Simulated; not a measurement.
Reaction (formal exchange of groups at a C–C bond): `CC(C)(C)C[SiH3]` + `[OH][InH2]` → `[OH][InH][CH2][SiH3]` + `CC(C)C`

Calculated with an electronic-structure code (gas phase, PBE0-D4/def2-TZVP geometries, no zero-point term in ΔE). CCSD(T)/CBS adds triple-zeta CCSD(T) − MP2 to the extrapolated MP2 energy (def2 sets, frozen cores). Functionals use def2-TZVPP. Elements past krypton have def2 core potentials. For In outer-core shells are correlated without core-valence functions, which leaves a few kJ/mol of doubt a bond. One conformer a species, not always the lowest.

```
             level  ΔE (kJ/mol)
         revPBE-D4        -29.6
              PBE0        -44.0
           r2SCAN0        -40.7
     CCSD/def2-SVP        -27.3
  CCSD(T)/def2-SVP        -25.0
SCS-MP2/def2-TZVPP        -41.6
   CCSD/def2-TZVPP        -39.6
CCSD(T)/def2-TZVPP        -38.4
```

**Question.** What does CCSD(T)/CBS give? (Estimate.)

**Answer.** The calculation gave: -42.8 kJ/mol. The listed levels differ from it by 13.2, -1.2, 2.1, 15.5, 17.8, 1.2, 3.2, 4.4 kJ/mol.

Largest T1 diagnostic among the species: 0.017.

In def2-TZVPP, CCSD(T) changes the Hartree–Fock value by +8.4 kJ/mol (the triples alone add +1.3 kJ/mol) and MP2 changes it by +5.4 kJ/mol. The D4 term adds +12.4 kJ/mol with B3LYP and +7.1 kJ/mol with PBE0; it sums over pairs of atoms, weighted by their polarisabilities, and B3LYP, whose exchange is more repulsive, gets the larger term. From BLYP to BHLYP (50 % exact exchange), in def2-TZVPP and without D4, ΔE moves by +8.6 kJ/mol.

B3LYP here is the variant with VWN-RPA as its local correlation; programs differ in this.

CCSD(T)/CBS has its own doubt, a few kJ/mol and more with outer-core shells, so smaller differences from it don't rank the levels.

Wall times of runs on species here (5 to 20 atoms): revPBE-D4/def2-TZVPP single point (4 runs), 0.91 to 3.9 s each on 2 to 4 threads, plus one NVIDIA H100 GPU for one of the runs; PBE0-D4/def2-TZVP vibrational analysis (3 runs), 24 s to 2.7 min each on 2 to 4 threads. They ran on various AMD EPYC, Arm Neoverse and Intel Xeon processors. The hosts and some GPUs were shared, and the program was a development build.
